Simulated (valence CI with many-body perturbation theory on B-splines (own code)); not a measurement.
Values are calculated unless marked as measured or tabulated.
**Ra47+: magnetic and hyperfine properties of the levels**

Level of theory: valence CI with perturbative core correlation (CI+MBPT): five valence electrons over a frozen Dirac-Fock core [Kr], a basis of 7 s, 7 p, 8 d, 6 f, 4 g, 1 h functions for each j, with the one-electron correlation potential Σ1 (screened to all orders), the two-electron term Σ2, the three-electron term Σ3, Breit, model QED; selected single and double excitations, second order for the rest (own B-spline code, finite nucleus).

The last digits are not significant, and no measured levels were compared; by estimate large intervals hold to a few tenths of a per cent, small ones and those within an open d or f shell to about a per cent. The list stops below the first excitations out of the core. Only levels of the ground parity were solved; by the run's estimate the other parity begins above the list, which can be wrong where configurations are misplaced.

A/g_I is the dipole constant over the nuclear g factor μ/I (μ in nuclear magnetons, uniformly magnetised nucleus), B/Q the quadrupole constant per barn. Both hold the static response of the core; the bare values leave it out. Large factors of s and p1/2 electrons are usually good to 5 to 10 %; those of open d and f shells near neutrality can be off by tens of per cent, and small factors of p3/2, d and f electrons come from cancelling terms and can be off by a factor of two or in sign, in half-filled shells by more. B is blank for J = 1/2, where it vanishes, and for nearly pure S terms. Energies count from the lowest level.

Levels are named by their leading jj configuration (3d3/2^4 stands for four electrons in 3d with j = 3/2), which in mixed levels can hold well under half, so a name can repeat and another be missing. Letters in brackets count levels of one name in rising energy.

```tsv
Level	E (eV)	g	A/g_I (MHz)	A/g_I bare	B/Q (MHz/b)	B/Q bare
(4d3/2^4 4d5/2) J=5/2	0.00	1.258	18400	19200	39100	37600
(4d3/2^3 4d5/2^2) J=5/2 [a]	38.57	1.333	9960	11200	13300	12700
(4d3/2^3 4d5/2^2) J=7/2 [a]	44.32	1.170	21500	21900	45600	44100
(4d3/2^3 4d5/2^2) J=3/2 [a]	45.13	1.138	28500	28900	35000	33800
(4d3/2^3 4d5/2^2) J=11/2	45.54	1.098	28900	29000	-4100	-4260
(4d3/2^3 4d5/2^2) J=9/2	47.89	1.133	25500	25800	43400	42000
(4d3/2^3 4d5/2^2) J=5/2 [b]	49.66	1.126	26600	26900	-3540	-3360
(4d3/2^3 4d5/2^2) J=1/2	51.53	1.749	-17600	-14400		
(4d3/2^3 4d5/2^2) J=7/2 [b]	51.69	1.065	32000	32000	-50400	-48700
(4d3/2^3 4d5/2^2) J=3/2 [b]	60.45	0.803	51500	50300	-47300	-45800
(4d3/2^2 4d5/2^3) J=5/2 [a]	82.29	1.331	6540	7720	2040	1990
(4d3/2^2 4d5/2^3) J=7/2 [a]	86.76	1.212	18300	19000	-1410	-1370
(4d3/2^2 4d5/2^3) J=11/2	87.50	1.095	28100	28200	572	576
(4d3/2^2 4d5/2^3) J=9/2 [a]	88.23	1.145	24000	24300	-3410	-3310
(4d3/2^2 4d5/2^3) J=1/2 [a]	90.09	0.435	85400	82500		
(4d3/2^2 4d5/2^3) J=13/2	90.47	1.070	30400	30400	-16.3	2.73
(4d3/2^2 4d5/2^3) J=3/2 [a]	91.15	1.164	23200	23600	511	464
(4d3/2^2 4d5/2^3) J=5/2 [b]	91.55	1.020	34400	34200	-3570	-3420
(4d3/2^2 4d5/2^3) J=9/2 [b]	94.61	1.105	27400	27600	870	844
(4d3/2^2 4d5/2^3) J=7/2 [b]	95.59	0.985	37700	37300	-1680	-1620
(4d3/2^2 4d5/2^3) J=5/2 [c]	96.28	1.053	31600	31500	3120	2980
(4d3/2^2 4d5/2^3) J=3/2 [b]	96.40	0.864	47200	46300	3050	3000
(4d3/2^2 4d5/2^3) J=1/2 [b]	99.43	1.749	-24300	-21200		
(4d3/2^2 4d5/2^3) J=7/2 [c]	99.88	1.032	33900	33800	1540	1480
(4d3/2^2 4d5/2^3) J=9/2 [c]	104.03	1.104	27500	27600	10200	9920
(4d3/2^2 4d5/2^3) J=3/2 [c]	110.75	1.183	21400	21900	-8520	-8280
(4d3/2^2 4d5/2^3) J=5/2 [d]	113.05	1.180	21300	21800	7590	7360
(4d3/2 4d5/2^4) J=5/2 [a]	131.47	1.252	12000	12800	-16000	-15400
(4d3/2 4d5/2^4) J=7/2 [a]	136.15	1.184	20900	21400	-49900	-48300
(4d3/2 4d5/2^4) J=3/2 [a]	137.39	1.013	31300	31000	-36300	-35100
(4d3/2 4d5/2^4) J=11/2	137.46	1.075	29400	29400	3750	3940
(4d3/2 4d5/2^4) J=9/2	140.40	1.118	25900	26100	-51000	-49300
(4d3/2 4d5/2^4) J=5/2 [b]	142.52	1.110	26500	26700	8140	7850
(4d3/2 4d5/2^4) J=7/2 [b]	144.13	1.021	33300	33100	56400	54600
(4d3/2 4d5/2^4) J=1/2	146.98	1.378	-10500	-9180		
(4d3/2 4d5/2^4) J=3/2 [b]	155.22	0.855	50500	49500	53600	51900
```

The run behind this took 2.3 min on one thread of AMD EPYC 9R45 (Zen 5). The host was shared with other jobs.
